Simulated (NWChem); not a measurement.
```json
[
 {"": "A", "SMILES": "O[Si@@H]1C=CO1", "formula": "C2H4O2Si", "geometry optimised at": "PBE0/def2-SVP"},
 {"": "B", "SMILES": "O[Si](Br)(O)F", "formula": "SiH2O2BrF", "geometry optimised at": "PBE-D3(BJ)/def2-SVP"},
 {"": "C", "SMILES": "C[SiH](F)F", "formula": "CH4F2Si", "geometry optimised at": "PBE0/def2-SVP"},
 {"": "D", "SMILES": "[SiH3][Be][SeH]", "formula": "BeSiH4Se", "geometry optimised at": "PBE0/def2-SVP"}
]
```

**Question.** Rank by dipole moment, lowest first, as NWChem gives it at PBE0/aug-pcseg-1. Flexible species stand in one conformer each, which need not be the lowest.

**Answer.** D (0.53 D), A (1.74 D), B (1.99 D), C (2.36 D)
